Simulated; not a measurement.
Neutral gadolinium, 64 electrons, occupied as [Xe] 4f7 5d1 6s1 6p1 (not the ground configuration).

All-electron calculation, Dirac Kohn-Sham, LDA (Slater exchange, Perdew-Wang correlation), spin-unpolarised, spherical densities, point nucleus; open shells are shared between the two j in proportion to 2j + 1. Program: a radial shooting solver on a logarithmic mesh with Libxc functionals.

Energy parts (eV):
| part | energy |
|---|---|
| total | -306738.14 |
| kinetic | 334456.24 |
| electron-nucleus | -753679.92 |
| Hartree | 119073.65 |
| exchange-correlation | -6588.11 |

Orbitals (lengths in bohr, moments of r in powers of bohr; <r^-3> diverges for s and p1/2):
orbital	occ.	eigenvalue (eV)	<r>	<1/r>	<r^4>	<r^-3>
1s1/2	2	-50006.10	0.02192	71.62	1.144e-06	-
2s1/2	2	-8254.729	0.09281	17.09	0.0001812	-
2p1/2	2	-7840.991	0.07749	17.07	0.0001120	-
2p3/2	4	-7145.936	0.08432	15.08	0.0001471	9896
3s1/2	2	-1830.466	0.2442	6.224	0.007057	-
3p1/2	2	-1650.853	0.2338	6.142	0.006410	-
3p3/2	4	-1508.340	0.2469	5.639	0.007859	2096
3d3/2	4	-1197.180	0.2188	5.519	0.005685	352.5
3d5/2	6	-1166.102	0.2229	5.394	0.006055	313.3
4s1/2	2	-369.2049	0.5531	2.607	0.1739	-
4p1/2	2	-299.3084	0.5648	2.501	0.1977	-
4p3/2	4	-267.4084	0.5947	2.329	0.2426	469.8
4d3/2	4	-152.0677	0.6302	2.111	0.3465	67.07
4d5/2	6	-146.3006	0.6408	2.069	0.3701	58.77
5s1/2	2	-51.0923	1.332	1.004	5.922	-
5p1/2	2	-31.7612	1.494	0.8859	10.00	-
5p3/2	4	-27.3439	1.591	0.8235	12.98	64.01
4f5/2	3	-10.6082	0.8578	1.534	2.698	8.294
4f7/2	4	-9.8495	0.8705	1.515	2.933	7.990
6s1/2	1	-5.0295	3.863	0.3274	451.3	-
5d3/2	0.4	-3.9029	2.658	0.4992	155.1	3.521
5d5/2	0.6	-3.6116	2.745	0.4833	178.5	2.967
6p1/2	0.333333	-2.1883	5.115	0.2451	1482	-
6p3/2	0.666667	-1.9035	5.459	0.2289	1909	4.122
7s1/2	0	-0.4203	10.76	0.1189	28150	-

The highest occupied level is 6p3/2 at -1.903 eV. Summed over all electrons, <r^2> = 95.09 bohr^2, which gives a Langevin (diamagnetic) susceptibility term of -75.3 x 10^-6 cm^3/mol. The density falls to 0.001 e/bohr^3 at r = 5.36 bohr.

Timing: the calculation behind this needed 0.27 s of wall time on one thread (processor not recorded).
